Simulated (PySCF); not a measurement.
Al2(mu-OMe)2(OH)4 (C₂H₁₀Al₂O₆), SMILES [Al]([OH])([O]C)[OH].[Al]([O]C)([OH])[OH] (of the two monomers; the molecule is their bridged dimer), neutral, multiplicity 1.

Geometry: PBE0-D3(BJ)/def2-SVP. The isomer is the one that the SMILES or the coordinates give; other isomers of the formula were not compared. Other conformers were not sampled.

Calculation: PBE0/def2-SVP (PySCF).

Gas-phase values at a fixed geometry.

| Property | Value |
|---|---|
| total energy | -1017.47162 hartree |
| point group | Ci |
| highest occupied level | -8.13 eV |
| lowest empty level | 0.41 eV |
| orbital gap | 8.54 eV |
| dipole moment | 0.00 D |
| quadrupole, principal values (traceless, Buckingham form, about the centre of nuclear charge) | -10.36, -2.29, 12.66 D·Å |
| mean static polarisability | 71.5 bohr³ (10.59 Å³) |
| polarisability, principal values | 65.9, 72.3, 76.3 bohr³ |
